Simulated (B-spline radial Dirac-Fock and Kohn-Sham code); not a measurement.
# EELS cross sections of the Au N6 edge

System: the Au atom, configuration [Xe] 4f14 5d10 6s1. Model: the first Born approximation with generalised oscillator strengths from a Dirac-Hartree-Slater potential (longitudinal and transverse terms; continuum final states only, so no white lines or fine structure). Program: a radial atomic solver. The edge is taken at 87.60 eV (tabulated value).

Edge shape dσ/dE in barn per eV:

```
E − edge (eV)  100 kV, 50 mrad  200 kV, 10 mrad  200 kV, 20 mrad
            1             95.2             57.9             62.7
            3              109             65.9             71.6
            6              119             71.6             78.3
           10              125             74.0             82.0
           15              130             73.8             84.1
           20              136             73.0             86.6
           30              149             71.4             91.0
           40              156             72.5             94.0
           50              168             80.3              102
           65              199              102              124
           80              239              129              152
          100              294              165              190
          125              346              197              226
          150              365              206              239
          200              338              184              220
          250              278              145              178
          300              218              109              137
```

For the first setting the maximum lies 150 eV above the edge, a delayed edge: the centrifugal barrier keeps slow electrons of high angular momentum away from the core. The intensity 300 eV above the edge is 60 % of the maximum.

Values without a named source are computed, but for edge energies of neutral atoms, which are taken from tables.
